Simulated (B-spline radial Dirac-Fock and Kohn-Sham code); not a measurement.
Energy-loss ionisation edge N2 of Og

System: atomic oganesson in the configuration [Rn] 5f14 6d10 7s2 7p6 (predicted ground configuration). These are calculated numbers from a radial atomic solver; the model is the first Born approximation with generalised oscillator strengths from a Dirac-Hartree-Slater potential (longitudinal and transverse terms; continuum final states only, so no white lines or fine structure). The edge is taken at 3503.4 eV (orbital energy of the model).

Partial cross sections σ(β, Δ) in barn, integrated over a window Δ above the edge and up to the collection semi-angle β, for parallel illumination:

```
E₀ (kV)  β (mrad)  Δ = 25 eV  Δ = 50 eV  Δ = 100 eV  Δ = 200 eV  Δ = 300 eV
     60        10     0.0447     0.0919       0.176       0.330       0.470
     60        50      0.725       1.66        3.17        5.89        8.37
     60       100       1.80       5.27        10.1        18.2        25.6
     80         5     0.0148     0.0298      0.0572       0.107       0.153
     80        10     0.0568      0.115       0.221       0.415       0.591
    100         5          ?          ?           ?           ?           ?
    100        20      0.226      0.463       0.891        1.68        2.40
    100        50      0.804       1.90        3.65        6.75        9.61
    100       100       1.76       5.70        10.9        19.6        27.5
    120        20      0.250      0.511       0.986        1.86        2.66
    120       100       1.74       5.83        11.2        20.1        28.1
    200        10      0.123      0.245       0.473       0.895        1.28
    200        20      0.321      0.662        1.28        2.42        3.47
    300       100       1.63       5.92        11.4        20.5        28.9
```

**Question.** Give the row for 100 kV and 5 mrad.

**Answer.** 0.0182 b for 25 eV, 0.0362 b for 50 eV, 0.0697 b for 100 eV, 0.131 b for 200 eV, 0.187 b for 300 eV.
